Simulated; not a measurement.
Values are calculated unless marked as measured or tabulated.
Isoelectronic series with 6 electrons, each ion in its NIST ground configuration. Level of theory: scalar-relativistic Kohn-Sham, PBE, spin-polarised, spherical densities, finite nucleus; open shells are filled with parallel spins first (spin-orbit coupling, left out, can overturn this in heavy ions); Fermi nuclear charge, rms radius of each element as measured or else 0.836 A^(1/3) + 0.57 fm (a radial shooting solver on a logarithmic mesh with Libxc functionals). Total energies (hartree) and orbital eigenvalues (eV) (* marks an orbital that is empty in some or all of the ions):

ion     configuration  E (hartree)   3s down*     3s up*   2p down*      2p up    2s down      2s up    1s down
Lu65+    [He] 2s2 2p2   -7874.9633  -7174.831  -7194.096  -15709.11  -15786.29  -16871.36  -16937.88  -70251.68
Os70+    [He] 2s2 2p2   -9149.2324  -8396.182  -8417.410  -18249.21  -18332.54  -19775.99  -19848.47  -81763.28
Tl75+    [He] 2s2 2p2  -10548.8663  -9742.315  -9765.662  -21002.82  -21092.39  -22998.79  -23077.50  -94430.19
Rn80+    [He] 2s2 2p2  -12084.6107  -11224.10  -11249.75  -23976.68  -24072.60  -26573.62  -26658.87  -108354.9
Pa85+    [He] 2s2 2p2  -13770.7967  -12855.52  -12883.71  -27178.12  -27280.54  -30544.74  -30636.88  -123676.3
Cm90+    [He] 2s2 2p2  -15623.3841  -14652.91  -14683.90  -30615.23  -30724.29  -34964.28  -35063.70  -140546.8
Md95+    [He] 2s2 2p2  -17663.9184  -16637.62  -16671.75  -34296.75  -34412.63  -39901.62  -40008.75  -159174.5
Sg100+   [He] 2s2 2p2  -19918.9408  -18836.26  -18873.96  -38232.23  -38355.15  -45444.53  -45559.85  -179814.7

Timing: 8 timed runs behind this took 0.08 to 0.09 s of wall time each (median 0.09 s), on one thread (processor not recorded).
